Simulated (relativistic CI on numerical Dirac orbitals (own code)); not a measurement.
## Electric-dipole lines of Mt⁹²⁺

Computed by Dirac-Coulomb-Breit CI, separate exchange-only KLI orbitals for each configuration, model QED, unscaled Slater integrals (own radial code, finite nucleus).

Configurations in the expansion (outside the closed core [Ne]): 3s²3p⁵, 3s²3p⁴3d, 3s3p⁶, 3s3p⁵3d, 3s3p⁴3d², 3p⁶3d, 3s²3p⁴4s, 3s²3p³3d4p, 3s²3p⁴4p, 3s3p⁴3d4s, 3s²3p⁴4d, 3p⁶4s, 3s²3p⁴4f, 3s3p⁵4s, 3p⁶4p, 3s3p⁵4p, 3p⁵3d4p, 3s3p⁵4d, 3s²3p⁴5s, 3s3p⁵4f, 3s²3p³4s4p, 3s²3p⁴5p, 3s²3p⁴5d, 3s²3p⁴5f, 3s²3p⁴5g, 3s3p⁴4s², 3s²3p⁴6s, 3s3p⁵5s, 3s²3p³3d², 3s²3p²3d³, 3s3p³3d³, 3s²3p²3d²4s, 3s²3p²3d²4p, 3s²3p²3d²4d, 3p⁵3d², 3p⁴3d³, 3p⁴3d²4s, 3p⁴3d²4p, 3p⁴3d²4d, 3s²3p³3d4s, 3s3p³3d²4s, 3s²3p²3d4s², 3s²3p²3d4s4p, 3s²3p²3d4s4d, 3p⁵3d4s, 3p⁴3d4s², 3p⁴3d4s4p, 3p⁴3d4s4d, 3s²3p³4s², 3s3p³3d4s², 3s²3p²4s²4p, 3s²3p²4s²4d, 3s²3p³4p², 3s²3p²3d4p², 3s3p³3d4p², 3s²3p²4s4p², 3s²3p²4p³, 3s²3p²4p²4d. Double excitations out of closed p, d and f shells are left out; levels of such configurations are missing from the list, as are those of other unlisted configurations, and high levels can miss mixing partners. These lack a partner that the ground configuration has and come out too high: 3s²3p⁴4f, 3s3p⁵4p, 3s3p⁵4d, 3s²3p⁴5s, 3s3p⁵4f.

```
λ vac (Å)                   Lower                    Upper   A (s⁻¹)  E lower (eV)  E upper (eV)
   4.0755    3s²3p³3d² ²G°7/2 [9]    3s²3p²3d³ ²F5/2 [155]  2.36e+14        820.83       3863.00
   4.0805   3s²3p³3d² ⁴G°9/2 [19]    3s²3p²3d³ ⁴D7/2 [255]  1.35e+14       1274.60       4313.09
   4.0902   3s²3p³3d² ²G°9/2 [30]    3s²3p²3d³ ²F7/2 [283]  2.44e+14       1340.89       4372.14
   4.0921  3s²3p³3d² ²H°11/2 [21]    3s²3p²3d³ ²G9/2 [265]  2.35e+14       1303.03       4332.86
   4.0949      3s²3p⁴3d ²F7/2 [4]    3s²3p³3d² ²D°5/2 [94]  2.51e+14        404.94       3432.72
   4.1003      3s²3p⁴3d ²D3/2 [2]    3s²3p³3d² ⁴P°1/2 [91]  2.65e+14        392.57       3416.37
   4.1007  3s²3p³3d² ⁴G°11/2 [39]    3s²3p²3d³ ⁴F9/2 [400]  1.84e+14       1764.73       4788.22
   4.1050     3s²3p⁴3d ⁴F9/2 [12]   3s²3p³3d² ⁴D°7/2 [161]  2.10e+14        865.97       3886.26
   4.1083      3s²3p⁴3d ⁴D5/2 [3]    3s²3p³3d² ⁴D°3/2 [93]  1.82e+14        403.95       3421.83
   4.1100      3s²3p⁴3d ²D3/2 [6]    3s²3p³3d² ²D°3/2 [97]  2.43e+14        440.47       3457.15
   4.1136   3s²3p³3d² ²G°9/2 [30]    3s²3p²3d³ ²G9/2 [276]  1.99e+14       1340.89       4354.89
   4.1161     3s²3p⁴3d ²F7/2 [11]   3s²3p³3d² ²D°5/2 [158]  1.93e+14        864.22       3876.38
   4.1162  3s²3p³3d² ²H°11/2 [21]   3s²3p²3d³ ²H11/2 [256]  2.62e+14       1303.03       4315.17
   4.1196       3s²3p⁵ ²P°3/2 [1]      3s²3p⁴3d ²P1/2 [69]  2.92e+14          0.00       3009.63
   4.1278      3s²3p⁴3d ²F7/2 [4]    3s²3p³3d² ²F°7/2 [90]  1.99e+14        404.94       3408.56
   4.1299      3s²3p⁴3d ⁴D5/2 [3]    3s²3p³3d² ²D°5/2 [89]  1.01e+14        403.95       3406.09
   4.1369     3s²3p⁴3d ²D5/2 [17]   3s²3p³3d² ²F°7/2 [168]  1.47e+14        933.63       3930.69
   4.1371     3s²3p⁴3d ⁴F9/2 [12]   3s²3p³3d² ²G°9/2 [154]  9.84e+13        865.97       3862.86
   4.1372     3s²3p⁴3d ²F7/2 [11]   3s²3p³3d² ²F°7/2 [152]  1.19e+14        864.22       3861.03
   4.1469     3s²3p⁴3d ²D5/2 [15]   3s²3p³3d² ²F°7/2 [163]  1.26e+14        915.89       3905.72
   4.1541       3s²3p⁵ ²P°3/2 [1]      3s²3p⁴3d ²D3/2 [68]  1.15e+14          0.00       2984.65
   4.1597    3s²3p³3d² ²G°7/2 [9]    3s²3p²3d³ ²G7/2 [130]  2.05e+14        820.83       3801.46
   4.1602     3s²3p⁴3d ⁴F9/2 [12]  3s²3p³3d² ²H°11/2 [145]  1.06e+14        865.97       3846.22
   4.1644       3s²3p⁵ ²P°3/2 [1]      3s²3p⁴3d ²D5/2 [67]  1.12e+14          0.00       2977.25
   4.1649     3s²3p⁴3d ²F7/2 [11]   3s²3p³3d² ⁴F°9/2 [141]  7.78e+13        864.22       3841.09
   4.1726    3s²3p³3d² ²F°5/2 [8]    3s²3p²3d³ ⁴F5/2 [126]  1.27e+14        820.81       3792.22
   4.2320      3s²3p⁴3d ²D3/2 [2]    3s²3p³3d² ⁴G°5/2 [77]  5.76e+13        392.57       3322.24
   4.2426      3s²3p⁴3d ⁴D5/2 [3]    3s²3p³3d² ⁴H°7/2 [78]  4.87e+13        403.95       3326.33
   13.247      3s²3p⁴3d ²F7/2 [4]    3s²3p³3d² ²G°9/2 [30]  5.28e+12        404.94       1340.89
   13.280       3s²3p⁵ ²P°3/2 [1]      3s²3p⁴3d ²D5/2 [17]  6.11e+12          0.00        933.63
```

Terms are leading LS components. Brackets give the number of a level in order of energy, since labels repeat. The list gives strong lines, with weight on those to low levels, without lines whose two gauges differ by over a factor of 2.5, among the lowest 400 of 10092 levels, so that lines to higher ones, which can be the strongest, are missing. Levels whose partners in the same complex of configurations lie outside the list can be far off, and so can their lines. Rates are taken at the computed energies, electric ones in the length gauge.

At this charge energies of transitions that change n are usually good to better than 1 %, and those within a shell (Δn = 0) to a few per cent.

LS names give the leading component of a level, which can be under half, so a name can repeat, a term be missing and a line seem to break the LS rules.

Run time: the run behind this took 21 s of wall time on one thread of Arm Neoverse N1. The host was shared with other jobs.
